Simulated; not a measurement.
Species: Pb. Configuration: [Hg] 6p1 6d1 (not the ground configuration). Method: Dirac Kohn-Sham, BLYP, spin-unpolarised, spherical densities, finite nucleus; open shells are shared between the two j in proportion to 2j + 1; Fermi nuclear charge, rms radius 5.5012 fm; computed with a radial shooting solver on a logarithmic mesh with Libxc functionals.

Normalised radial functions P(r) = r R(r) (large component), r in bohr:

```
   r/bohr * 6d3/2, o 6d5/2 (the largest magnitude, 0.325, reaches the edge; | marks zero, & curves that meet)
0.0007287                             &
 0.001028                             &
  0.00145                             &
 0.002045                             &
 0.002885                             &
  0.00407                             &
  0.00574                             &
 0.008097                             &
  0.01142                             &
  0.01624                             &
  0.02291                             &
  0.03232                             |&
  0.04558                             |&
   0.0643                             | &
   0.0907                             |  &
   0.1279                             | &
   0.1805                             &
   0.2546                          &  |
    0.362                         &   |
   0.5106                             &
   0.7202                             |    &
    1.016                             |      &
    1.433                             |  *o
    2.021                        *o   |
    2.851               *o            |
    4.022       *o                    |
    5.673  *o                         |
    8.067  &                          |
    11.38        &                    |
    16.05                 o*          |
    22.64                         &   |
    31.94                            &|
```

6d3/2: eigenvalue -0.569 eV, 3 radial nodes at r = 0.180, 0.509, 1.66 bohr, <r> = 8.81 bohr, 90 % of the charge inside 14.1 bohr. 6d5/2: eigenvalue -0.545 eV, 3 radial nodes at r = 0.185, 0.522, 1.72 bohr, <r> = 9.08 bohr, 90 % of the charge inside 14.5 bohr.

Timing: the run behind this took 0.23 s on one thread (processor not recorded).
